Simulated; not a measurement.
Consider the ligand exchange at a B–F bond: `CB(F)F` + `BNC` → `BN(C)B(C)F` + H–F.

Gas-phase electronic energies from the program, PBE0-D4/def2-TZVP geometries. CCSD(T)/CBS adds triple-zeta CCSD(T) − MP2 to the extrapolated MP2 energy (def2 sets, frozen cores). This one scheme is used for every species. Functionals use def2-TZVPP. B3LYP here is the variant with VWN-RPA as its local correlation; programs differ in this. HSE06 is defined as in plane-wave codes. One conformer a species, not always the lowest.

`CB(F)F`:

```xyz
7

C     0.091    0.181    0.670
B    -0.121   -0.249   -0.809
F    -0.943   -1.224   -1.160
F     0.514    0.355   -1.801
H    -0.424   -0.469    1.377
H     1.157    0.204    0.913
H    -0.273    1.203    0.810
```

`BNC`:

Z-matrix (Å, degrees):
```
C
N 1 1.444
H 1 1.090 2 109.0
H 1 1.094 2 111.6 3 119.5
H 1 1.094 2 111.6 3 -119.5
B 2 1.383 1 126.9 3 0.1
H 2 1.008 1 113.9 3 -179.9
H 6 1.197 2 118.8 1 180.0
H 6 1.199 2 118.9 1 -0.0
```

`BN(C)B(C)F`:

Cartesian coordinates in Å:
```
B -1.178 -1.147 -0.049
N -0.544 0.085 0.204
C -1.291 1.173 0.840
B 0.830 0.350 -0.132
C 1.853 -0.613 -0.810
F 1.268 1.580 0.179
H -2.326 -1.283 0.261
H -0.576 -2.037 -0.566
H -1.325 2.053 0.194
H -2.309 0.844 1.040
H -0.824 1.471 1.780
H 2.210 -0.160 -1.741
H 1.474 -1.607 -1.032
H 2.736 -0.709 -0.169
```

H–F:

Cartesian coordinates in Å:
```
F 0.284 0.193 0.306
H -0.284 -0.193 -0.306
```

```csv
level,ΔE (kJ/mol)
B3LYP-D4,76.1
r2SCAN0-D4,75.4
HSE06-D4,72.1
revPBE,87.1
BLYP,92.3
CCSD/def2-TZVPP,72.2
MP2/def2-QZVPP,62.7
CCSD/CBS(def2),68.1
```

**Question.** What does CCSD(T)/CBS give? (An estimate is asked.)

**Answer.** The calculation gave: +65.3 kJ/mol. The listed levels differ from it by 10.8, 10.1, 6.8, 21.8, 27.0, 6.9, -2.6, 2.8 kJ/mol.

Largest T1 diagnostic among the species: 0.012.

In def2-TZVPP, CCSD(T) changes the Hartree–Fock value by −21.8 kJ/mol (the triples alone add −2.9 kJ/mol) and MP2 changes it by −26.1 kJ/mol. At CCSD(T), def2-SVP lies +22.1 kJ/mol from the extrapolated value and def2-TZVPP +4.1 kJ/mol.

CCSD(T)/CBS has its own doubt, a few kJ/mol and more with outer-core shells, so smaller differences from it don't rank the levels.

Wall-clock times of runs on species here (2 to 14 atoms): CCSD(T)/def2-QZVPP single point, 0.75 s on 2 threads; PBE0-D4/def2-TZVPP single point (4 runs), 0.15 to 3.7 s each on 2 to 4 threads; B3LYP-D4/def2-TZVPP single point (4 runs), 0.25 to 6.5 s each on 2 to 4 threads; PBE0-D4/def2-TZVP relaxation (4 runs), 0.76 s to 1.9 min each on 2 to 4 threads; MP2/def2-QZVPP single point (3 runs), 4.6 to 57 s each on 4 threads; PBE0-D4/def2-TZVP vibrational analysis (4 runs), 1.2 s to 4.3 min each on 2 to 4 threads. They ran on Arm Neoverse V1 or Arm Neoverse V2 (where recorded). Some hosts were shared, so the times are rough. The program was a development build.
